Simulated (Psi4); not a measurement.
CCl3 (SMILES Cl[C-](Cl)Cl), charge -1, singlet, at a GFN2-xTB geometry (a gas-phase anion, which may not be bound at this level). Base run: B3LYP/def2-SVP in Psi4.

Geometry (Å):
```xyz
4

C     -0.0111    -0.0101     0.6582
Cl     0.0008     1.6683    -0.0520
Cl     1.4453    -0.8323    -0.0658
Cl    -1.4422    -0.8325    -0.1145
```
Charge -1, spin multiplicity 1.
All else is at Psi4's defaults (density fitting).
Base energy -1418.25264 Eh.

Variants of this job, named by their change:

| change | ΔE vs base (mEh) | SCF cycles | grid points | basis functions |
|---|---|---|---|---|
| base | 0.000 | 8 | 81921 | 68 |
| e_convergence = 1e-10 | 0.000 | 10 | 81921 | 68 |
| guess = huckel | 0.000 | 9 | 81921 | 68 |
| basis_guess = true | 0.000 | 1 | 81921 | 68 |
| d_convergence = 1e-8 | 0.000 | 10 | 81921 | 68 |
| level_shift = 1.0 | 0.000 | 8 | 81921 | 68 |
| guess = sadno | 0.000 | 9 | 81921 | 68 |
| dft_radial_points = 50 | 0.191 | 8 | 55703 | 68 |
| scf_type = dfdirj+link | -0.067 | 8 | 81921 | 68 |
| scf_initial_accelerator = none | 0.000 | 8 | 81921 | 68 |
| dft_pruning_scheme = robust | 0.000 | 8 | 55049 | 68 |
| damping_percentage = 50 | -0.009 | 38 | 81921 | 68 |
| dft_spherical_points = 110 | 0.043 | 8 | 30209 | 68 |

A gas-phase anion may not be bound at this level; its values then depend on the basis.
